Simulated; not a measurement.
Results of a calculation; reference values are marked as such.
Species: Au III. Configuration: [Xe] 4f14 5d(up 5, down 4).

Code: a radial shooting solver on a logarithmic mesh with Libxc functionals. Model: scalar-relativistic Kohn-Sham, PBEsol, spin-polarised, spherical densities, finite nucleus; Fermi nuclear charge, rms radius 5.4371 fm.

Energy parts (hartree):
total: -19001.2462
kinetic: 21246.0092
electron-nucleus: -47214.5176
Hartree: 7323.6006
exchange-correlation: -356.3385

Orbitals (lengths in bohr, moments of r in powers of bohr; <r^-3> diverges for s and p1/2; r(max) is where P^2 peaks):
| orbital | occ. | eigenvalue (hartree) | r(max) | <r^-3> | <r^4> | <r^2> |
|---|---|---|---|---|---|---|
| 1s down | 1 | -2966.947 | 0.01043 | - | 4.253e-07 | 0.0003935 |
| 1s up | 1 | -2966.947 | 0.01043 | - | 4.253e-07 | 0.0003935 |
| 2s up | 1 | -524.1968 | 0.06020 | - | 0.00006232 | 0.005999 |
| 2s down | 1 | -524.1941 | 0.06020 | - | 0.00006232 | 0.005999 |
| 2p up | 3 | -453.4985 | 0.04982 | 25470 | 0.00005054 | 0.005048 |
| 2p down | 3 | -453.4963 | 0.04982 | 25470 | 0.00005054 | 0.005048 |
| 3s up | 1 | -124.3285 | 0.1697 | - | 0.002254 | 0.03869 |
| 3s down | 1 | -124.3273 | 0.1697 | - | 0.002254 | 0.03869 |
| 3p up | 3 | -103.8115 | 0.1690 | 5824 | 0.002476 | 0.03976 |
| 3p down | 3 | -103.8102 | 0.1690 | 5824 | 0.002476 | 0.03976 |
| 3d up | 5 | -81.83929 | 0.1376 | 723.9 | 0.001903 | 0.03293 |
| 3d down | 5 | -81.83727 | 0.1376 | 723.8 | 0.001903 | 0.03293 |
| 4s up | 1 | -27.59638 | 0.3828 | - | 0.05056 | 0.1871 |
| 4s down | 1 | -27.59370 | 0.3828 | - | 0.05056 | 0.1871 |
| 4p up | 3 | -20.86491 | 0.4029 | 1403 | 0.06762 | 0.2138 |
| 4p down | 3 | -20.86235 | 0.4029 | 1403 | 0.06760 | 0.2137 |
| 4d up | 5 | -12.77093 | 0.4104 | 152.4 | 0.09368 | 0.2429 |
| 4d down | 5 | -12.76794 | 0.4104 | 152.4 | 0.09360 | 0.2429 |
| 5s up | 1 | -4.78569 | 0.8479 | - | 1.347 | 0.9628 |
| 5s down | 1 | -4.76781 | 0.8473 | - | 1.342 | 0.9609 |
| 4f up | 7 | -3.78380 | 0.3753 | 29.38 | 0.1874 | 0.3017 |
| 4f down | 7 | -3.77958 | 0.3753 | 29.40 | 0.1864 | 0.3011 |
| 5p up | 3 | -2.99904 | 0.9523 | 237.9 | 2.521 | 1.292 |
| 5p down | 3 | -2.97725 | 0.9513 | 238.8 | 2.514 | 1.290 |
| 5d up | 5 | -1.01719 | 1.202 | 14.57 | 11.97 | 2.607 |
| 5d down | 4 | -0.99311 | 1.201 | 14.56 | 12.23 | 2.626 |

The highest occupied level is 5d down at -27.024 eV. Spin moment in Bohr magnetons: 1. The electron density at the nucleus is 2.299e+06 e/bohr^3 (large components only). Summed over all electrons, <r^2> = 42.20 bohr^2, which gives a Langevin (diamagnetic) susceptibility term of -33.4 x 10^-6 cm^3/mol. The density falls to 0.001 e/bohr^3 at r = 3.50 bohr.

Run time: the run behind this needed 0.26 s of wall time on one thread (processor not recorded).
